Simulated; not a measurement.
Reactions of `C[SiH2][SiH2]O`.

Calculated with an electronic-structure code (gas phase, PBE0-D4/def2-TZVP geometries, no zero-point term in ΔE). CCSD(T)/CBS adds triple-zeta CCSD(T) − MP2 to the extrapolated MP2 energy (def2 sets, frozen cores). This one scheme is used for every species. For Br outer-core shells are correlated without core-valence functions, which leaves a few kJ/mol of doubt a bond. Scalar relativity is left out up to krypton. Each species was taken in one conformer, which may not be the lowest.

```
                                                                        reaction  HF/CBS(def2) (kJ/mol)  CCSD(T)/CBS(def2) (kJ/mol)
                  `C[SiH2][SiH2]O` + `C=C(Cl)CC` → `C[SiH](Cl)[SiH2]O` + `C=CCC`                   -163                        -150
`C[SiH2][SiH2]O` + `O[Si@@H](F)[C@@H]1CO1` → `C[SiH2][SiH](O)O` + `F[SiH2]C1CO1`                     11                          14
                             `C[SiH2][SiH2]O` + `C=N` → `C=N[SiH2][SiH2]O` + CH₄                    -46                         -43
             `C[SiH2][SiH2]O` + `N[PH][AlH2]` → `C[SiH2]N[PH][AlH2]` + `O[SiH3]`                    -80                         -68
                 `C[SiH2][SiH2]O` + `FCC[SiH3]` → `O[SiH2]CC[SiH3]` + `C[SiH2]F`                   -222                        -224
                         `C[SiH2][SiH2]O` + `FBBr` → `O[SiH2]B(F)Br` + `C[SiH3]`                     11                          11
                           `C[SiH2][SiH2]O` + `BNC` → `BN(C)[SiH2]C` + `O[SiH3]`                    -59                         -50
                                 `C[SiH2][SiH2]O` + NH₃ → `C[SiH2]N` + `O[SiH3]`                    -77                         -54
                             `C[SiH2][SiH2]O` + `NBS` → `CNBS` + `O[SiH2][SiH3]`                     63                          71
        `C[SiH2][SiH2]O` + `[CH3][AlH][OH]` → `[CH3][AlH][O][SiH2]O` + `C[SiH3]`                   -178                        -146
```

Largest T1 diagnostic: 0.013, for `C=N[SiH2][SiH2]O`.

Wall-clock times of runs on species here (4 to 15 atoms): PBE0-D4/def2-TZVP relaxation (28 runs), 0.85 s to 2.5 min each on 2 to 4 threads, plus one NVIDIA H100 GPU for 2 of the runs; PBE0-D4/def2-TZVP vibrational analysis (24 runs), 1.7 s to 4.6 min each on 2 to 4 threads, plus one NVIDIA H100 GPU for one of the runs. They ran on various AMD EPYC and Arm Neoverse processors (where recorded). Some hosts and some GPUs were shared, and the program was a development build.
